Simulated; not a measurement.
Reactions of C5H9B, SMILES `CBCC#CC`.

Isolated molecules relaxed with PBE0-D4/def2-TZVP; ΔE leaves out vibrations. CCSD(T)/CBS adds triple-zeta CCSD(T) − MP2 to the extrapolated MP2 energy (def2 sets, frozen cores). This one scheme is used for every species, atoms too. DFT in def2-TZVPP. No spin–orbit coupling; open shells (•) take unrestricted orbitals. Spin–orbit coupling would lower the free atoms: a little for B, C. Elements past krypton have def2 core potentials. Bonds to I, Se, Te are less sure, by a few kJ/mol each and by 10 to 20 or more in all where they break to atoms, as the def2 sets lack core-valence functions. Scalar relativity is left out up to krypton. One conformer a species, not always the lowest.

```csv
reaction,r2SCAN-D4 (kcal/mol),CCSD(T)/CBS(def2) (kcal/mol)
`CBCC#CC` + `OC=S` → `CC#COC=S` + `CBC`,21.1,21.8
`CBCC#CC` + H₂Te → `CB[TeH]` + `CC#CC`,-16.3,-18.1
`CBCC#CC` + HI → `CBI` + `CC#CC`,-16.7,-18.4
`CBCC#CC` → B• + 5 C• + 9 H•,1490.1,1476.5
`CBCC#CC` + H–F → `CC#CCF` + `BC`,25.1,26.4
`CBCC#CC` + `CNC=[Se]` → `CBNC=[Se]` + `CC#CCC`,-27.9,-30.7
`CBCC#CC` + `O=C(O)O` → `CBOC(=O)O` + `CC#CC`,-25.1,-26.7
```

Largest T1 diagnostic: 0.018, for `OC=S`.

Wall-clock times of runs on species here (2 to 15 atoms): PBE0-D4/def2-TZVPP single point (17 runs), 0.15 to 3 s each; PBE0-D4/def2-TZVP vibrational analysis (13 runs), 1.2 s to 7.5 min each. They ran on 2 to 4 threads of various Arm Neoverse and Intel Xeon processors (where recorded). Some hosts were shared, so the times are rough. The program was a development build.
